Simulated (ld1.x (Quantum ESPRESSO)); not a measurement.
**Configuration tests for Po (TM semilocal)**

ld1.x (Quantum ESPRESSO) 7.5 input, shortened:

```
&input
   title='Po', zed=84., rel=1, dft='PZ', iswitch=3,
   config='[Xe] 4f14 5d10 6s2 6p4'
 /
 &inputp
   pseudotype=1, tm=.true., lloc=1,
   nlcc=.true., new_core_ps=.true., rcore=0.80
 /
3
6S  1  0   2.00   0.00  1.40  1.40  0.0
5D  3  2  10.00   0.00  1.50  1.50  0.0
6P  2  1   4.00   0.00  2.40  2.40  0.0
 &test
   configts(1)='5d10 6s2 6p4'
 /
```

Energies are relative to the spin-unpolarised reference configuration 5d10 6s2 6p4; without spin polarisation the order of configurations can differ from experiment. Spin-polarised rows fill each open shell by Hund’s rule, majority spin first.

Q: Give the all-electron excitation energy and the error of the potential for: 5d10 6s2 6p3; 5d10 6s2 6p2; 5d10 6s2 6p1; 5d9 6s2 6p5; 5d10 6s1 6p4; 5d10 6s2 6p0; 5d10 6s0 6p6; 5d10 6s2 6p4 (spin-polarised); 5d10 6s2 6p3 (spin-polarised).

A:

```json
{"valence configuration": "5d10 6s2 6p3", "charge": "+1", "ΔE all-electron (eV)": "9.433", "error AE − PS (meV)": "-3.1"}
{"valence configuration": "5d10 6s2 6p2", "charge": "+2", "ΔE all-electron (eV)": "26.717", "error AE − PS (meV)": "-6.5"}
{"valence configuration": "5d10 6s2 6p1", "charge": "+3", "ΔE all-electron (eV)": "52.592", "error AE − PS (meV)": "-13"}
{"valence configuration": "5d9 6s2 6p5", "charge": "0", "ΔE all-electron (eV)": "29.283", "error AE − PS (meV)": "-97"}
{"valence configuration": "5d10 6s1 6p4", "charge": "+1", "ΔE all-electron (eV)": "21.676", "error AE − PS (meV)": "-4.2"}
{"valence configuration": "5d10 6s2 6p0", "charge": "+4", "ΔE all-electron (eV)": "87.607", "error AE − PS (meV)": "-29"}
{"valence configuration": "5d10 6s0 6p6", "charge": "0", "ΔE all-electron (eV)": "23.473", "error AE − PS (meV)": "-56"}
{"valence configuration": "5d10 6s2 6p4 (spin-polarised)", "charge": "0", "ΔE all-electron (eV)": "-0.442", "error AE − PS (meV)": "+5.2"}
{"valence configuration": "5d10 6s2 6p3 (spin-polarised)", "charge": "+1", "ΔE all-electron (eV)": "8.223", "error AE − PS (meV)": "+11"}
```

Levels in the configuration 5d10 6s2 6p2:

| level | all-electron (eV) | pseudo (eV) |
| --- | --- | --- |
| 5d | -51.629 | -51.467 |
| 6s | -34.353 | -34.317 |
| 6p | -21.484 | -21.478 |

Timing: the run behind this took 2.1 s of wall time on one thread (processor not recorded).
